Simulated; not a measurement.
`C[Se][GaH][F]` + `BF` → `C[Se]BF` + `[F][GaH2]` at 600 K and 1 bar (formal exchange of groups at the Se–Ga bond).

Computed with an electronic-structure code on PBE0-D4/def2-TZVP structures; ΔE is electronic, products minus reactants. CCSD(T)/CBS adds triple-zeta CCSD(T) − MP2 to the extrapolated MP2 energy (def2 sets, frozen cores). This one scheme is used for every species. For Ga, Se outer-core shells are correlated without core-valence functions, which leaves a few kJ/mol of doubt a bond. Scalar relativity is left out up to krypton. Each species was taken in one conformer, which may not be the lowest.

```json
{"species": "`C[Se][GaH][F]`", "CCSD(T)/CBS energy (Eh)": "-4464.97288", "H − E (kJ/mol)": "178.5", "S (J/(mol·K))": "436.3"}
{"species": "`BF`", "CCSD(T)/CBS energy (Eh)": "-125.82039", "H − E (kJ/mol)": "83.0", "S (J/(mol·K))": "253.5"}
{"species": "`C[Se]BF`", "CCSD(T)/CBS energy (Eh)": "-2565.82397", "H − E (kJ/mol)": "188.1", "S (J/(mol·K))": "393.1"}
{"species": "`[F][GaH2]`", "CCSD(T)/CBS energy (Eh)": "-2024.95631", "H − E (kJ/mol)": "68.4", "S (J/(mol·K))": "292.7"}
```

H − E and S are ideal-gas, rigid-rotor, harmonic terms from PBE0-D4/def2-TZVP, for one conformer and one mirror image of each species. 1 Eh = 2625.50 kJ/mol, R = 8.31446 J/(mol·K).

Question: By hand: ΔE, ΔH, ΔS and ΔG.

Answer: ΔE = (-2565.82397) + (-2024.95631) − (-4464.97288) − (-125.82039) = 0.01299 Eh = 34.1 kJ/mol. Δ(H − E) = 188.1 + 68.4 − 178.5 − 83.0 = -5.0, so ΔH = 29.1 kJ/mol. ΔS = 393.1 + 292.7 − 436.3 − 253.5 = -4.0 J/(mol·K). ΔG = 29.1 − 600 × (-4.0)/1000 = 31.5 kJ/mol.

Question: By hand: the equilibrium constant, and the temperature at which ΔG would vanish if ΔH and ΔS stayed fixed.

Answer: log₁₀ K = −ΔG/(RT ln 10) = -2.7. ΔH and −TΔS have one sign here, so there is no such temperature. One of them is within its doubt of zero, so this could turn.

The number of gas molecules stays the same, so ΔS is small and ΔH decides. A doubt of 5 kJ/mol in ΔE shifts log₁₀ K by 0.4 here. Other conformers and mirror images would add mixing entropy, several J/(mol·K) or more a flexible species. These are equilibria of isolated gas molecules and say nothing of rates. Largest T1 diagnostic: 0.014 (customary marks: 0.02 for closed shells, 0.045 for open ones).

Wall-clock times of runs on species here (4 to 8 atoms): PBE0-D4/def2-TZVP relaxation (4 runs), 1.9 s to 2 min each; PBE0-D4/def2-TZVP vibrational analysis (4 runs), 2.1 s to 2.2 min each. They ran on 2 to 4 threads (processor not recorded). The program was a development build.
